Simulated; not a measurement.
Reactions of `C[S][GaH2]`.

Isolated molecules relaxed with PBE0-D4/def2-TZVP; ΔE leaves out vibrations. CCSD(T)/CBS is the MP2 limit (def2-TZVPP, def2-QZVPP) plus CCSD(T) − MP2 in def2-TZVPP, frozen cores. This one scheme is used for every species, atoms too. Double bonds are as drawn, so ΔE can hold a change between cis and trans. Open shells (•) are unrestricted, without spin–orbit coupling. Spin–orbit coupling would lower the free atoms: a little for C, S; clearly for Ga. Bonds to Ga are less sure, by a few kJ/mol each and by 10 to 20 or more in all where they break to atoms, as the def2 sets lack core-valence functions. Scalar relativity is left out up to krypton. Each species was taken in one conformer, which may not be the lowest. Close contacts that the SMILES don't draw, and that count in the energies: Ga···S 2.62 Å in `S[CH2][GaH2]`; O···Ga 2.33 Å in `C[B]([GaH2])CO`; Ga···O 2.20 Å in `O[Si](O)(O)[O][GaH2]`.

```
                                                         reaction  MP2/CBS(def2) (kJ/mol)  CCSD(T)/CBS(def2) (kJ/mol)
                       `C[S][GaH2]` + `BO` → `B[O][GaH2]` + CH₃SH                      43                          41
                              `C[S][GaH2]` → C• + Ga• + 5 H• + S•                    2457                        2450
                                    `C[S][GaH2]` → `S[CH2][GaH2]`                      97                          97
              `C[S][GaH2]` + `CB(C)CO` → `C[B]([GaH2])CO` + `CSC`                     152                         148
               `C[S][GaH2]` + `O[Si]S` → `CS[Si]O` + `[SH][GaH2]`                     -18                         -16
                  `C[S][GaH2]` → `[CH2]` (triplet) + `[SH][GaH2]`                     433                         419
  `C[S][GaH2]` + `C[N](C)[AlH2]` → `C[N](C)[GaH2]` + `C[S][AlH2]`                      23                          23
                 `C[S][GaH2]` + `BNC=C` → `C=C[NH][GaH2]` + `BSC`                      77                          79
     `C[S][GaH2]` + `C/C=C(\O)Cl` → `O/C(Cl)=[CH]/[GaH2]` + `CSC`                      91                          95
`C[S][GaH2]` + orthosilicic acid → `O[Si](O)(O)[O][GaH2]` + CH₃SH                       6                           5
```

Largest T1 diagnostic: 0.016, for `B[O][GaH2]`.

Wall-clock times of runs on species here (3 to 14 atoms): PBE0-D4/def2-TZVPP single point (22 runs), 0.35 to 14 s each on 2 to 4 threads, plus one NVIDIA H100 GPU for 2 of the runs; CCSD(T)/def2-TZVPP single point (22 runs), 1 s to 6.5 min each on 2 to 4 threads, plus one NVIDIA H100 GPU for 7 of the runs; PBE0-D4/def2-TZVP relaxation (22 runs), 2.4 s to 1.9 min each on 2 to 4 threads, plus one NVIDIA H100 GPU for 2 of the runs; PBE0-D4/def2-TZVP vibrational analysis (18 runs), 1.9 s to 5.2 min each on 2 to 4 threads, plus one NVIDIA H100 GPU for 2 of the runs. They ran on various AMD EPYC, Arm Neoverse and Intel Xeon processors (where recorded). Some hosts and some GPUs were shared, and the program was a development build.
